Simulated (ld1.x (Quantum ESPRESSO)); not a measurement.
How hard is this palladium TM potential?

```json
{"Element": "palladium", "Generator": "ld1.x (Quantum ESPRESSO) 7.5", "Type": "norm-conserving Troullier–Martins (Kleinman–Bylander form)", "Functional": "LDA (PZ)", "Relativity": "scalar-relativistic", "Frozen core": "[Ar] 3d10", "Valence charge": "18", "Reference configuration": "4s2 4p6 4d9.5 5s0 5p0 (charge +0.5)", "Partial waves": "4s (bound): rc 1.55 bohr; 4d (bound): rc 1.20 bohr; 4f channel at 0.15 Ry: rc 1.60 bohr; 4p (bound): rc 1.00 bohr", "Local potential": "the p channel", "Core correction": "Bessel-smoothed model core inside 0.95 bohr"}
```

The pseudo-atom Hamiltonian at the reference potential is diagonalised in spherical Bessel functions j_l(qr) that vanish at 20 bohr, with q² up to the cutoff. All-electron valence levels (Ry): 4s -6.6701, 5s -0.5354, 4d -0.6824, 4p -4.1635, 5p -0.2260.

**Question.** How do the lowest levels (Ry) of each channel move with the cutoff, and are there ghosts?

**Answer.**

```json
{"cutoff (Ry)": "8", "s #1": "-6.4238", "s #2": "-0.5116", "s #3": "-0.0769", "d #1": "-0.0648", "f #1": "0.0392", "p #1": "-2.5553", "p #2": "-0.1500", "Σ f·Δε (mRy)": "16009.1"}
{"cutoff (Ry)": "12", "s #1": "-6.5728", "s #2": "-0.5625", "s #3": "-0.0832", "d #1": "-0.1311", "f #1": "0.0392", "p #1": "-3.3709", "p #2": "-0.1842", "Σ f·Δε (mRy)": "10187.3"}
{"cutoff (Ry)": "21", "s #1": "-6.5975", "s #2": "-0.5769", "s #3": "-0.0851", "d #1": "-0.3734", "f #1": "0.0392", "p #1": "-3.9981", "p #2": "-0.2176", "Σ f·Δε (mRy)": "4073.4"}
{"cutoff (Ry)": "30", "s #1": "-6.6455", "s #2": "-0.5773", "s #3": "-0.0851", "d #1": "-0.5326", "f #1": "0.0392", "p #1": "-4.0477", "p #2": "-0.2222", "Σ f·Δε (mRy)": "2166.8"}
{"cutoff (Ry)": "45", "s #1": "-6.6667", "s #2": "-0.5784", "s #3": "-0.0853", "d #1": "-0.6532", "f #1": "0.0392", "p #1": "-4.0817", "p #2": "-0.2231", "Σ f·Δε (mRy)": "774.9"}
{"cutoff (Ry)": "55", "s #1": "-6.6672", "s #2": "-0.5785", "s #3": "-0.0853", "d #1": "-0.6746", "f #1": "0.0392", "p #1": "-4.1154", "p #2": "-0.2245", "Σ f·Δε (mRy)": "368.8"}
{"cutoff (Ry)": "70", "s #1": "-6.6693", "s #2": "-0.5786", "s #3": "-0.0853", "d #1": "-0.6813", "f #1": "0.0392", "p #1": "-4.1497", "p #2": "-0.2261", "Σ f·Δε (mRy)": "95.3"}
{"cutoff (Ry)": "100", "s #1": "-6.6701", "s #2": "-0.5787", "s #3": "-0.0853", "d #1": "-0.6823", "f #1": "0.0392", "p #1": "-4.1605", "p #2": "-0.2268", "Σ f·Δε (mRy)": "19.1"}
{"cutoff (Ry)": "120", "s #1": "-6.6701", "s #2": "-0.5787", "s #3": "-0.0853", "d #1": "-0.6823", "f #1": "0.0392", "p #1": "-4.1610", "p #2": "-0.2268", "Σ f·Δε (mRy)": "16.0"}
{"cutoff (Ry)": "180", "s #1": "-6.6701", "s #2": "-0.5788", "s #3": "-0.0853", "d #1": "-0.6824", "f #1": "0.0392", "p #1": "-4.1634", "p #2": "-0.2269", "Σ f·Δε (mRy)": "0.9"}
{"cutoff (Ry)": "230", "s #1": "-6.6701", "s #2": "-0.5788", "s #3": "-0.0853", "d #1": "-0.6824", "f #1": "0.0392", "p #1": "-4.1635", "p #2": "-0.2269", "Σ f·Δε (mRy)": "0.4"}
{"cutoff (Ry)": "400", "s #1": "-6.6701", "s #2": "-0.5788", "s #3": "-0.0853", "d #1": "-0.6824", "f #1": "0.0392", "p #1": "-4.1636", "p #2": "-0.2269", "Σ f·Δε (mRy)": "0.0"}
```

Result: no extra level below or beside the all-electron valence levels (s, d, f, p tested); 10 mRy is reached at 140 Ry and 1 mRy at 180 Ry.

Its largest configuration-test error is +876 meV.

Run time: the run behind this took 1.4 s on one thread (processor not recorded).
